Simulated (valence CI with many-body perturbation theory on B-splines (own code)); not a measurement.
**Forbidden lines of Rg XXX**

Calculated by valence CI with perturbative core correlation (CI+MBPT): four valence electrons over a frozen Dirac-Fock core [Xe] 4f14 5d10, a basis of 8 s, 8 p, 9 d, 9 f, 6 g, 3 h, 2 i functions for each j, with the one-electron correlation potential Σ1, the two-electron term Σ2, the three-electron term Σ3, Breit, model QED; selected CI, second order for the rest, scaled by the run's own slope (own B-spline code, finite nucleus).

No measured spectrum was set against this ion. As an estimate, large intervals hold to a few tenths of a per cent, small ones and those within an open d or f shell to about a per cent. Core correlation moves these levels by up to 21000 cm⁻¹, and in measured spectra 5 to 20 % of such shifts remained as error; rates that hang on mixing are uncertain with them. The start configuration was taken from a lighter ion of the sequence.

Lines 51 to 100 of 120 in falling wavelength, among levels below 151960 cm⁻¹, chosen from the decays that carry over 1 % of a level's rate. Wavelengths and rates use the calculated energies. S is in atomic units (e²a₀⁴ for E2 and M2, e²a₀⁶ for E3), for M1 in squared Bohr magnetons. Weak lines are less certain than strong ones. Lines between different terms over intervals too small for the method are left out, as are lines whose strength nearly cancels. Where a level lies close to another of its J and parity, the split of strength between their lines is uncertain. The highest levels of a list are the least certain.

Levels are named by their leading jj configuration (3d3/2^4 stands for four electrons in 3d with j = 3/2), which in mixed levels can hold well under half, so a name can repeat and another be missing. Letters in brackets count levels of one name in rising energy.

```csv
λ vac (nm),Upper,Lower,Type,A (s⁻¹),S (a.u.)
190.3,(5f5/2^2 5f7/2^2) J=3,(5f5/2^3 5f7/2) J=2 [b],M1,4.49e+02,8.03e-01
190.2,(5f5/2^2 5f7/2 6s) J=5 [a],(5f5/2^3 6s) J=5,M1,1.38e+02,3.87e-01
187.6,(5f5/2^3 5f7/2) J=2 [a],(5f5/2^4) J=2,M1,2.08e+03,2.54e+00
184.8,(5f5/2^2 5f7/2^2) J=4 [b],(5f5/2^3 5f7/2) J=5 [b],M1,4.15e+02,8.73e-01
184.6,(5f5/2^2 5f7/2^2) J=7,(5f5/2^3 5f7/2) J=6 [a],M1,3.24e+03,1.13e+01
182.1,(5f5/2^2 5f7/2^2) J=8 [a],(5f5/2^3 5f7/2) J=7,M1,1.41e+03,5.36e+00
180.9,(5f5/2^3 5f7/2) J=5 [c],(5f5/2^3 5f7/2) J=6 [a],M1,6.55e+01,1.58e-01
180.5,(5f5/2^3 5f7/2) J=3 [b],(5f5/2^4) J=2,M1,4.56e+03,6.96e+00
178.8,(5f5/2^2 5f7/2^2) J=2 [a],(5f5/2^3 5f7/2) J=3 [b],M1,1.62e+03,1.72e+00
178.3,(5f5/2^2 5f7/2^2) J=4 [a],(5f5/2^3 5f7/2) J=3 [b],M1,9.42e+01,1.78e-01
177.0,(5f5/2^2 5f7/2^2) J=1,(5f5/2^3 5f7/2) J=2 [b],M1,2.60e+03,1.60e+00
175.2,(5f5/2^2 5f7/2^2) J=5 [b],(5f5/2^3 5f7/2) J=5 [b],M1,1.70e+03,3.72e+00
173.5,(5f5/2^2 5f7/2^2) J=2 [b],(5f5/2^3 5f7/2) J=2 [b],M1,7.66e+02,7.42e-01
173.5,(5f5/2^2 5f7/2 6s) J=3 [c],(5f5/2^3 6s) J=2 [b],M1,1.79e+03,2.42e+00
169.7,(5f5/2^2 5f7/2^2) J=2 [a],(5f5/2^3 5f7/2) J=3 [a],M1,1.03e+03,9.35e-01
169.5,(5f5/2^2 5f7/2^2) J=6 [b],(5f5/2^3 5f7/2) J=5 [b],M1,1.47e+03,3.45e+00
169.3,(5f5/2^2 5f7/2^2) J=4 [a],(5f5/2^3 5f7/2) J=3 [a],M1,1.78e+03,2.88e+00
168.3,(5f5/2^2 5f7/2 6s) J=2 [b],(5f5/2^3 6s) J=2 [a],M1,1.34e+03,1.19e+00
168.3,(5f5/2^2 5f7/2^2) J=2 [c],(5f5/2^3 5f7/2) J=2 [b],M1,3.03e+03,2.67e+00
166.0,(5f5/2^2 5f7/2^2) J=3,(5f5/2^3 5f7/2) J=2 [a],M1,4.01e+03,4.76e+00
165.2,(5f5/2^2 6s^2) J=4,(5f5/2^3 5f7/2) J=4 [a],M1,1.48e+03,2.22e+00
163.9,(5f5/2^3 5f7/2) J=2 [b],(5f5/2^4) J=2,M1,8.42e+02,6.87e-01
163.9,(5f5/2^3 5f7/2) J=5 [c],(5f5/2^3 5f7/2) J=4 [a],M1,3.25e+02,5.83e-01
163.6,(5f5/2^2 5f7/2^2) J=3,(5f5/2^3 5f7/2) J=3 [a],M1,2.42e+03,2.75e+00
162.6,(5f5/2^2 5f7/2 6s) J=3 [b],(5f5/2^3 6s) J=2 [a],M1,2.32e+03,2.59e+00
160.1,(5f5/2^2 5f7/2 6s) J=1 [a],(5f5/2^3 6s) J=1,M1,2.75e+03,1.26e+00
159.7,(5f5/2^3 5f7/2) J=4 [a],(5f5/2^4) J=4,M1,4.05e+03,5.51e+00
159.2,(5f5/2^2 5f7/2^2) J=6 [a],(5f5/2^3 5f7/2) J=5 [a],M1,8.57e+03,1.67e+01
157.4,(5f5/2^2 5f7/2^2) J=5 [a],(5f5/2^3 5f7/2) J=6 [a],M1,2.25e+02,3.57e-01
154.4,(5f5/2^2 5f7/2 6s) J=5 [a],(5f5/2^3 6s) J=4,M1,5.38e+03,8.07e+00
153.1,(5f5/2^2 5f7/2^2) J=2 [b],(5f5/2^3 5f7/2) J=2 [a],M1,1.71e+03,1.14e+00
152.5,(5f5/2^2 5f7/2^2) J=2 [a],(5f5/2^3 5f7/2) J=1 [a],M1,4.95e+03,3.25e+00
151.3,(5f5/2^2 5f7/2^2) J=9,(5f5/2^3 5f7/2) J=8,M1,3.55e+03,8.65e+00
151.0,(5f5/2^2 5f7/2^2) J=2 [b],(5f5/2^3 5f7/2) J=3 [a],M1,8.46e+02,5.40e-01
149.0,(5f5/2^2 5f7/2^2) J=2 [c],(5f5/2^3 5f7/2) J=2 [a],M1,3.78e+02,2.31e-01
147.5,(5f5/2^2 5f7/2^2) J=4 [b],(5f5/2^3 5f7/2) J=3 [b],M1,1.27e+03,1.36e+00
147.0,(5f5/2^2 5f7/2^2) J=2 [c],(5f5/2^3 5f7/2) J=3 [a],M1,3.57e+02,2.11e-01
145.2,(5f5/2^2 5f7/2^2) J=4 [a],(5f5/2^3 5f7/2) J=4 [a],M1,4.06e+03,4.14e+00
144.4,(5f5/2^2 5f7/2^2) J=5 [a],(5f5/2^3 5f7/2) J=4 [a],M1,4.44e+03,5.44e+00
143.0,(5f5/2^3 5f7/2) J=6 [b],(5f5/2^3 5f7/2) J=5 [a],M1,3.23e+02,4.55e-01
142.4,(5f5/2^2 5f7/2 6s) J=5 [b],(5f5/2^3 6s) J=5,M1,3.18e+03,3.75e+00
141.8,(5f5/2^2 5f7/2^2) J=8 [b],(5f5/2^3 5f7/2) J=7,M1,1.80e+03,3.24e+00
141.3,(5f5/2^2 5f7/2^2) J=4 [b],(5f5/2^3 5f7/2) J=3 [a],M1,1.50e+03,1.42e+00
141.0,(5f5/2^2 5f7/2^2) J=3,(5f5/2^3 5f7/2) J=4 [a],M1,2.82e+02,2.05e-01
139.4,(5f5/2^2 5f7/2^2) J=1,(5f5/2^3 5f7/2) J=1 [a],M1,2.86e+03,8.62e-01
138.1,(5f5/2^3 5f7/2) J=3 [a],(5f5/2^4) J=4,M1,1.29e+03,8.84e-01
137.9,(5f5/2^2 5f7/2 6s) J=0,(5f5/2^3 6s) J=1,M1,2.41e+03,2.34e-01
136.6,(5f5/2^2 6s^2) J=4,(5f5/2^3 5f7/2) J=5 [a],M1,5.85e+02,4.97e-01
135.7,(5f5/2^3 5f7/2) J=5 [c],(5f5/2^3 5f7/2) J=5 [a],M1,1.84e+02,1.88e-01
132.6,(5f5/2^3 5f7/2) J=3 [b],(5f5/2^4) J=4,M1,3.92e+02,2.37e-01
```

The calculation behind this took 7.8 min of wall time on one thread of Intel Xeon at 2.3 GHz. The host was shared with other jobs.
